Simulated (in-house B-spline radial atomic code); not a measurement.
Binding energies in Mt VIII (Mt7+)

NIST's tabulated ground configuration is [Rn] 5f14 6d2; each binding energy is the energy of the ion with one electron taken from that subshell, relaxed, less that of the parent. Computed with a radial B-spline atomic code at the basis-set limit: Dirac-Hartree-Fock, average of configuration, Fermi nucleus of rms radius 6.01962 fm. Energies include first-order Breit, QED and recoil terms.

| subshell | X-ray name | binding energy (eV) | -ε (eV) | relaxation (eV) |
| --- | --- | --- | --- | --- |
| 1s | K | 177409 | 178898.2 | 123.9 |
| 2s | L1 | 35878.6 | 36162.8 | 72.8 |
| 2p1/2 | L2 | 34812.1 | 35112.9 | 80.4 |
| 2p3/2 | L3 | 25637.5 | 25810.5 | 69.3 |
| 3s | M1 | 9692.7 | 9781.0 | 41.7 |
| 3p1/2 | M2 | 9194.5 | 9286.4 | 44.0 |
| 3p3/2 | M3 | 6975.2 | 7035.2 | 37.9 |
| 4s | N1 | 2831.9 | 2864.7 | 20.4 |
| 4p1/2 | N2 | 2593.2 | 2626.4 | 20.9 |
| 4p3/2 | N3 | 1963.6 | 1986.2 | 17.7 |
| 4f5/2 | N6 | 1005.1 | 1024.4 | 19.1 |
| 4f7/2 | N7 | 975.4 | 993.7 | 18.7 |
| 5s | O1 | 794.9 | 806.6 | 8.3 |
| 5p1/2 | O2 | 689.3 | 700.6 | 8.1 |
| 5p3/2 | O3 | 516.2 | 523.5 | 6.3 |
| 6s | P1 | 215.5 | 217.9 | 1.6 |
| 6p1/2 | P2 | 176.1 | 178.2 | 1.5 |
| 5f5/2 | - | 152.6 | 156.2 | 3.9 |
| 5f7/2 | - | 147.7 | 151.1 | 3.7 |
| 6p3/2 | P3 | 138.5 | 139.5 | 0.8 |
| 6d | - | 91.97 | 92.37 | 0.40 |

Relaxation = -ε minus the binding energy without Breit, QED and recoil terms.

Emission lines follow as differences of binding energies, with λ = 12398.42 eV·Å / E:

```json
{"line": "K-L3", "holes": "1s → 2p3/2", "energy (eV)": "151771.3", "wavelength (Å)": "0.081691"}
{"line": "K-L2", "holes": "1s → 2p1/2", "energy (eV)": "142596.7", "wavelength (Å)": "0.086947"}
{"line": "K-M3", "holes": "1s → 3p3/2", "energy (eV)": "170433.6", "wavelength (Å)": "0.072746"}
{"line": "L1-M3", "holes": "2s → 3p3/2", "energy (eV)": "28903.4", "wavelength (Å)": "0.42896"}
{"line": "L3-M1", "holes": "2p3/2 → 3s", "energy (eV)": "15944.8", "wavelength (Å)": "0.77758"}
```

Q: What screening constant σ does Moseley's law, E = (3/4)·13.6057 eV·(Z - σ)², need for K-L3?

A: σ = -12.96.

Moseley's non-relativistic formula needs a falling, then negative, screening constant for heavy elements, because relativity binds the 1s electron more strongly than the formula allows.

Q: What does it cost to remove both a 4p3/2 and a 5f5/2 electron?

A: 2144.3 eV, which is 28.17 eV more than the two single binding energies together.

Q: What does it cost to remove both a 6s and a 6p3/2 electron?

A: 371.27 eV, which is 17.24 eV more than the two single binding energies together.

Q: What does it cost to remove both a 4f7/2 and a 6p3/2 electron?

A: 1134.1 eV, which is 20.19 eV more than the two single binding energies together.

Time and hardware: 41 timed runs behind this took 0.99 to 1.9 s of wall time each (median 1.2 s), on one thread (processor not recorded).
